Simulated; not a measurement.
input.yaml

```yaml
crystal:
  periodic: [false, false, false]
  atoms:
    - { symbol: Ge, position_ang: [0.0, 0.0, 0.0] }
    - { symbol: H, position_ang: [0.0, 0.0, 1.9] }
    - { symbol: Cl, position_ang: [2.0935, 0.0, -0.7393] }
    - { symbol: Cl, position_ang: [-1.0456, 1.8115, -0.7393] }
    - { symbol: Cl, position_ang: [-1.0456, -1.8115, -0.7393] }
    - { symbol: O, position_ang: [-1.9644, 0.0, 0.6527] }
    - { symbol: Si, position_ang: [-3.2043, -0.9102, -0.023] }
    - { symbol: H, position_ang: [-2.7034, -2.2382, -0.3652] }
    - { symbol: H, position_ang: [-4.2964, -1.0354, 0.9379] }
    - { symbol: H, position_ang: [-3.6923, -0.249, -1.2298] }
    - { symbol: H, position_ang: [-0.9937, 0.0, 1.8011] }
basis:
  gaussian: { orbitals: def2-SVP }
hamiltonian:
  xc: hf
relax:
  f_tol: 0.15
  max_steps: 25
  restrain:
    - { distance: [0, 5], at: 2.97, k: 30.0 }
    - { distance: [10, 1], at: 1.86, k: 30.0 }
    - { distance: [0, 1], at: 1.55, k: 30.0 }
    - { distance: [10, 5], at: 1.01, k: 30.0 }
output:
  orbitals: {}
```

Launched with:

```bash
$ dft run input.yaml --threads 4 --pin off --max-ram 5120MiB --backend cpu --events-out ev --progress --plain --runs-dir out
```

Hardware: 4 threads of Arm Neoverse V1 (shared host).

Roughly how long does this run take, and how much memory?

27 s, with a peak of 0.42 GiB, for 11 ionic steps.
